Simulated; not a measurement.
trans-[Ni(NH3)2(en)2]2+ (C₄H₂₂N₆Ni²⁺), relaxed as a triplet with UKS PBE-D4/def2-SVP, starting from the GFN2-xTB (ALPB water) geometry. Force threshold 0.03 eV/Å.

At PBE-D4/def2-SVP a singlet of charge 2 lies 0.14 eV below the triplet, each at its own geometry.

Start:

Cartesian coordinates in Å:
```
Ni -0.0010 0.0024 0.0025
N -0.9347 -1.1261 1.6165
H -0.3964 -1.0695 2.4775
H -1.0246 -2.1153 1.4002
H -1.8698 -0.7884 1.8290
N 0.9510 1.1050 -1.6172
H 1.4048 1.9526 -1.2867
H 0.2862 1.3860 -2.3334
H 1.6659 0.5576 -2.0895
N -0.4858 -1.5558 -1.4273
C 0.7212 -2.3506 -1.6990
C 1.4810 -2.5646 -0.3903
N 1.7524 -1.2563 0.2238
H -1.1942 -2.1608 -1.0140
H -0.8715 -1.2168 -2.3056
H 0.4790 -3.3208 -2.1445
H 1.3529 -1.8075 -2.4033
H 0.8722 -3.1582 0.2933
H 2.4029 -3.1213 -0.5893
H 2.5281 -0.8150 -0.2685
H 2.0583 -1.3917 1.1846
N 0.5082 1.6050 1.3789
C -0.4003 2.7361 1.1410
C -1.8122 2.1891 0.9438
N -1.7885 1.2267 -0.1677
H 0.3615 1.2696 2.3303
H 1.4731 1.9242 1.3290
H -0.3925 3.4492 1.9723
H -0.0869 3.2648 0.2394
H -2.1344 1.6801 1.8535
H -2.5057 3.0152 0.7544
H -1.7365 1.7468 -1.0427
H -2.6637 0.7082 -0.1911
```

```
step  energy (eV)  largest force component (eV/Å)  SCF passes
   1  -54442.2101                           1.093          42
   2  -54442.3580                           0.522          22
   3  -54442.3869                           0.063          21
   4  -54442.3888                           0.035          22
   5  -54442.3890                           0.007          16
```

Force components are those of the run's own axes.

End:

```xyz
33

Ni    0.000    0.001    0.001
N    -0.943   -1.120    1.623
H    -0.416   -1.111    2.512
H    -1.080   -2.126    1.433
H    -1.884   -0.789    1.890
N     0.953    1.116   -1.620
H     1.446    1.974   -1.325
H     0.309    1.442   -2.358
H     1.669    0.585   -2.140
N    -0.517   -1.542   -1.413
C     0.707   -2.341   -1.683
C     1.484   -2.540   -0.389
N     1.762   -1.218    0.232
H    -1.250   -2.166   -1.041
H    -0.910   -1.205   -2.305
H     0.478   -3.324   -2.148
H     1.328   -1.790   -2.421
H     0.886   -3.141    0.327
H     2.410   -3.121   -0.583
H     2.580   -0.794   -0.234
H     2.077   -1.356    1.204
N     0.529    1.568    1.385
C    -0.395    2.708    1.149
C    -1.803    2.175    0.918
N    -1.783    1.199   -0.203
H     0.427    1.257    2.364
H     1.505    1.898    1.332
H    -0.392    3.438    1.985
H    -0.047    3.260    0.251
H    -2.165    1.654    1.830
H    -2.508    3.014    0.739
H    -1.788    1.720   -1.093
H    -2.670    0.674   -0.219
```

By distances, no bond broke or formed. The bond that changes most is C11–H17, from 1.09 to 1.11 Å (atoms count from 1).

No frequencies were taken in this run, so the end may be a saddle point.

Hardware: 8 threads of Arm Neoverse V1 on a shared host. Wall time 27 s.
